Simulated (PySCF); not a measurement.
Field gradients from PBE0/pcSseg-1 densities (PySCF, non-relativistic) at GFN2-xTB geometries, isolated species, one conformer each; χzz is the principal value of largest magnitude, with Q(14N) = 0.02044 b, Q(17O) = −0.0256 b. GFN2-xTB bond lengths can be off by several hundredths of an ångström, more for odd bonds, and the gradients follow them. The basis is small and wasn't made for field gradients, so the couplings can be 20 % off.

Problem. These 14N couplings (χzz in MHz, η) are listed in rising order: (-5.474, 0.12); (-4.943, 0.62); (-4.733, 0.10); (-4.365, 0.36); (-4.127, 0.34). Assign them to: N8 (nitrile nitrogen) in `[CH3:1][NH:2][Si@@H:3]([CH3:4])/[CH:5]=[C:6](\[C:7]#[N:8])[O:9][CH3:10]`; N8 (silicon-bound nitrogen) in `[CH3:1][C:2]([CH3:3])([CH3:4])[CH2:5][NH:6][Si@@H:7]([NH2:8])[F:9]`; N4 (pyridine-type nitrogen) in `[CH3:1][SiH2:2][n:3]1[n:4][cH:5][c:6]([F:7])[c:8]1[CH3:9]`; N7 (cyano nitrogen) in `[CH3:1][CH2:2][CH2:3][N:4]([SiH2:5][C:6]#[N:7])[C:8]([CH3:9])=[O:10]`; the silicon-bound nitrogen of `CO[C@@H](C(C)=O)[Si@H](N)O[SiH3]`.

Solution. -5.474 MHz, η 0.12: N7 (cyano nitrogen) in `[CH3:1][CH2:2][CH2:3][N:4]([SiH2:5][C:6]#[N:7])[C:8]([CH3:9])=[O:10]`; -4.943 MHz, η 0.62: N4 (pyridine-type nitrogen) in `[CH3:1][SiH2:2][n:3]1[n:4][cH:5][c:6]([F:7])[c:8]1[CH3:9]`; -4.733 MHz, η 0.10: N8 (nitrile nitrogen) in `[CH3:1][NH:2][Si@@H:3]([CH3:4])/[CH:5]=[C:6](\[C:7]#[N:8])[O:9][CH3:10]`; -4.365 MHz, η 0.36: N8 (silicon-bound nitrogen) in `[CH3:1][C:2]([CH3:3])([CH3:4])[CH2:5][NH:6][Si@@H:7]([NH2:8])[F:9]`; -4.127 MHz, η 0.34: the silicon-bound nitrogen of `CO[C@@H](C(C)=O)[Si@H](N)O[SiH3]`.

Problem. These 17O couplings (χzz in MHz, η) are listed in rising order: (-11.60, 0.64); (-10.24, 0.31); (-9.223, 0.53); (-6.547, 0.22); (7.606, 0.34); (7.992, 0.24). Assign them to: the silyl ether oxygen of `C#C/C=N/[SiH2]OC`; the ether oxygen of `CN[Si@@H](C)/C=C(\C#N)OC`; the amide oxygen of `CCCN([SiH2]C#N)C(C)=O`; O9 (siloxane oxygen) in `[CH3:1][O:2][C@@H:3]([C:4]([CH3:5])=[O:6])[Si@H:7]([NH2:8])[O:9][SiH3:10]`; O5 (amide oxygen) in `[CH3:1][N:2]([CH3:3])[C:4](=[O:5])[CH2:6][O:7][SiH2:8][O:9][SiH3:10]`; the silanol oxygen of `N#C[C@@H]1C[C@H]1[SiH2]O`.

Solution. -11.60 MHz, η 0.64: the ether oxygen of `CN[Si@@H](C)/C=C(\C#N)OC`; -10.24 MHz, η 0.31: the silyl ether oxygen of `C#C/C=N/[SiH2]OC`; -9.223 MHz, η 0.53: the silanol oxygen of `N#C[C@@H]1C[C@H]1[SiH2]O`; -6.547 MHz, η 0.22: O9 (siloxane oxygen) in `[CH3:1][O:2][C@@H:3]([C:4]([CH3:5])=[O:6])[Si@H:7]([NH2:8])[O:9][SiH3:10]`; 7.606 MHz, η 0.34: O5 (amide oxygen) in `[CH3:1][N:2]([CH3:3])[C:4](=[O:5])[CH2:6][O:7][SiH2:8][O:9][SiH3:10]`; 7.992 MHz, η 0.24: the amide oxygen of `CCCN([SiH2]C#N)C(C)=O`.

All sites together:

```tsv
nucleus	site	Vzz (au)	η	χzz (MHz)
14N	N8 (nitrile nitrogen) in [CH3:1][NH:2][Si@@H:3]([CH3:4])/[CH:5]=[C:6](\[C:7]#[N:8])[O:9][CH3:10]	-0.986	0.10	-4.733
14N	N8 (silicon-bound nitrogen) in [CH3:1][C:2]([CH3:3])([CH3:4])[CH2:5][NH:6][Si@@H:7]([NH2:8])[F:9]	-0.909	0.36	-4.365
14N	N4 (pyridine-type nitrogen) in [CH3:1][SiH2:2][n:3]1[n:4][cH:5][c:6]([F:7])[c:8]1[CH3:9]	-1.029	0.62	-4.943
14N	N7 (cyano nitrogen) in [CH3:1][CH2:2][CH2:3][N:4]([SiH2:5][C:6]#[N:7])[C:8]([CH3:9])=[O:10]	-1.140	0.12	-5.474
14N	the silicon-bound nitrogen of CO[C@@H](C(C)=O)[Si@H](N)O[SiH3]	-0.859	0.34	-4.127
17O	the silyl ether oxygen of C#C/C=N/[SiH2]OC	1.703	0.31	-10.24
17O	the ether oxygen of CN[Si@@H](C)/C=C(\C#N)OC	1.928	0.64	-11.60
17O	the amide oxygen of CCCN([SiH2]C#N)C(C)=O	-1.329	0.24	7.992
17O	O9 (siloxane oxygen) in [CH3:1][O:2][C@@H:3]([C:4]([CH3:5])=[O:6])[Si@H:7]([NH2:8])[O:9][SiH3:10]	1.089	0.22	-6.547
17O	O5 (amide oxygen) in [CH3:1][N:2]([CH3:3])[C:4](=[O:5])[CH2:6][O:7][SiH2:8][O:9][SiH3:10]	-1.265	0.34	7.606
17O	the silanol oxygen of N#C[C@@H]1C[C@H]1[SiH2]O	1.533	0.53	-9.223
```

Timing: 8 timed runs behind this (PBE0/pcSseg-1 NMR shielding; inputs of 14 to 24 atoms) needed 35 s to 2.5 min of wall time each (median 1.7 min), on one thread of Arm Neoverse N1 or Intel Xeon Platinum 8259CL. The hosts were shared with other jobs.
